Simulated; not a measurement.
Md12+, configuration [Hg] 5f7 6p2. Calculated with a radial shooting solver on a logarithmic mesh with Libxc functionals: Dirac Kohn-Sham, BLYP, spin-unpolarised, spherical densities, finite nucleus; open shells fill j = l - 1/2 first; Fermi nuclear charge, rms radius 5.89 fm (estimated from 0.836 A^(1/3) + 0.57 fm).

Spin-orbit splittings of the eigenvalues, e(l+1/2) - e(l-1/2), with zeta = 2 splitting/(2l+1) and mean radii in bohr:

shell  occ.  splitting (eV)  zeta (eV)  <r> j=l-1/2  <r> j=l+1/2
2p        6            6159       4106      0.03877      0.05031
3p        6            1454      969.0       0.1188       0.1394
3d       10           277.1      110.8       0.1195       0.1254
4p        6           396.8      264.5       0.2711       0.3102
4d       10           70.07      28.03       0.3035       0.3146
4f       14           19.61      5.604       0.2966       0.3019
5p        6           105.6      70.38       0.5689       0.6470
5d       10           16.12      6.450       0.6970       0.7212
5f        7           3.088     0.8823       0.8642       0.8780
6p        2           26.20      17.47        1.172        1.315

The run behind this took 0.18 s (wall time) on one thread (processor not recorded).
